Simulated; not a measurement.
Values are calculated unless marked as measured or tabulated.
Hg2+, configuration [Xe] 4f14 5d10.

Code: a radial shooting solver on a logarithmic mesh with Libxc functionals. Model: scalar-relativistic Kohn-Sham, SCAN, spin-polarised, spherical densities, finite nucleus; meta-GGA in the generalised Kohn-Sham scheme; Fermi nuclear charge, rms radius 5.4648 fm.

Energy parts (Ry):
| part | energy |
|---|---|
| total | -39239.7315 |
| kinetic | 44025.1541 |
| electron-nucleus | -97625.8131 |
| Hartree | 15103.4982 |
| exchange-correlation | -742.5706 |

Orbitals (lengths in bohr, moments of r in powers of bohr; r(max) is where P^2 peaks):
| orbital | occ. | eigenvalue (Ry) | r(max) |
|---|---|---|---|
| 1s | 2 | -6119.184 | 0.01022 |
| 2s | 2 | -1087.822 | 0.05910 |
| 2p | 6 | -938.1533 | 0.04906 |
| 3s | 2 | -260.1641 | 0.1665 |
| 3p | 6 | -216.6749 | 0.1662 |
| 3d | 10 | -170.7767 | 0.1357 |
| 4s | 2 | -58.76962 | 0.3758 |
| 4p | 6 | -44.44734 | 0.3956 |
| 4d | 10 | -27.37544 | 0.4028 |
| 5s | 2 | -10.26874 | 0.8272 |
| 4f | 14 | -8.52691 | 0.3671 |
| 5p | 6 | -6.43488 | 0.9307 |
| 5d | 10 | -2.13366 | 1.153 |

The highest occupied level is 5d at -29.030 eV. For comparison, the ionisation energy in NIST's Atomic Spectra Database is 34.49 eV (measured). In exact Kohn-Sham theory the highest level is minus the ionisation energy, but local and semilocal functionals leave it too shallow, through self-interaction and a potential that decays too fast; potentials with the right tail come closer. Summed over all electrons, <r^2> = 41.74 bohr^2, which gives a Langevin (diamagnetic) susceptibility term of -33.1 x 10^-6 cm^3/mol. The electron density at the nucleus is 2.499e+06 e/bohr^3 (large components only).

Cost: the run behind this needed 0.32 s (wall time) on one thread of Arm Neoverse N1. The host was shared, so the time is rough.
